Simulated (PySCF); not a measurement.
A mixed set of molecules. Method used: PySCF 2.14.0, density-fitted response routines, TDDFT CAM-B3LYP/def2-SVPD, vertical, gas phase, core orbitals frozen in the response. Geometries: PBE0-D3(BJ)/def2-SVP; one conformer of each isolated species. Triplets are in the Tamm–Dancoff approximation. 'Strongest' means the level of largest summed f among the lowest 10 singlets; it needn't be the same kind of state in each. Relativistic effects are left out although some hold elements past zinc. Ions are computed without counter-ions or solvent.

Question: Rank by computed lowest singlet excitation energy, highest first.
A. `CC(C)(C)C1=C[O][AlH2-][O+]=C1`
B. `C=C(C)[C@@H](C#CC)[NH][GaH2]`
C. `Cc1ccc[n+]([GaH3-])c1C`
D. `FC(F)(F)C(F)(F)[SiH2][GeH2][GeH3]`
E. `[O+]#C[C@@H](F)C#CCC1CCC1`
F. `c1cccc[c]1[Ga@H-]([NH3+])[CH3]`

Answer: D (6.84 eV), B (5.56 eV), F (5.37 eV), C (5.21 eV), A (4.17 eV), E (3.59 eV).

```tsv
SMILES	S1 (eV)	f (strongest)	HOMO (eV)	strongest (eV)	LUMO (eV)	T1 (eV)	S1 mainly
FC(F)(F)C(F)(F)[SiH2][GeH2][GeH3]	6.84	0.27	-9.40	6.84	0.25	5.91	H→L (69%)
C=C(C)[C@@H](C#CC)[NH][GaH2]	5.56	0.13	-8.16	5.56	0.12	4.36	H→L (92%)
[CH3][Ga@@H-]([NH3+])[c]1ccccc1	5.37	0.55	-8.06	6.81	0.31	4.05	H→L+2 (46%)
Cc1ccc[n+]([GaH3-])c1C	5.21	0.10	-8.52	6.17	-0.61	4.10	H-2→L (69%)
CC(C)(C)C1=C[O][AlH2-][O+]=C1	4.17	0.07	-8.31	5.45	-1.28	2.63	H→L (98%)
[O+]#C[C@@H](F)C#CCC1CCC1	3.59	0.14	-13.21	4.51	-7.24	3.25	H-3→L (35%)
```

H and L stand for HOMO and LUMO.

Mean S1 by what the SMILES shows (count): an aromatic ring 5.29 eV (2); a double or triple bond but no aromatic ring 4.44 eV (3).

- `FC(F)(F)C(F)(F)[SiH2][GeH2][GeH3]`: Löwdin shares by element: HOMO germanium 60%, silicon 16%, hydrogen 6% or more (atoms not listed hold the other 18%); LUMO germanium 39%, silicon 21%, hydrogen 8% or more (atoms not listed hold the other 32%).
- `C=C(C)[C@@H](C#CC)[NH][GaH2]`: Löwdin shares by element: HOMO nitrogen 42%, carbon 18% or more, gallium 8% (atoms not listed hold the other 32%); LUMO gallium 63%, hydrogen 21% or more, nitrogen 11%.
- `[CH3][Ga@@H-]([NH3+])[c]1ccccc1`: Löwdin shares by element: HOMO carbon 70% or more (atoms not listed hold the other 30%); LUMO gallium 32%, hydrogen 26% or more, nitrogen 12% (atoms not listed hold the other 30%).
- `Cc1ccc[n+]([GaH3-])c1C`: Löwdin shares by element: HOMO hydrogen 50% or more, gallium 37%; LUMO carbon 47% or more, nitrogen 21% (atoms not listed hold the other 33%).
- `CC(C)(C)C1=C[O][AlH2-][O+]=C1`: Löwdin shares by element: HOMO oxygen 24%, carbon 21% or more, aluminium 12% (atoms not listed hold the other 43%); LUMO carbon 49% or more, oxygen 30% (atoms not listed hold the other 21%).
- `[O+]#C[C@@H](F)C#CCC1CCC1`: Löwdin shares by element: HOMO carbon 66% or more (atoms not listed hold the other 34%); LUMO carbon 50% or more, oxygen 30%, fluorine 6%.


Time and hardware: 6 timed runs behind this (TDDFT CAM-B3LYP/def2-SVPD; inputs of 17 to 23 atoms) needed 82 s to 20 min of wall time each (median 9.8 min), on 1 to 2 threads of various Arm Neoverse and Intel Xeon processors. The hosts were shared, so the times are rough.
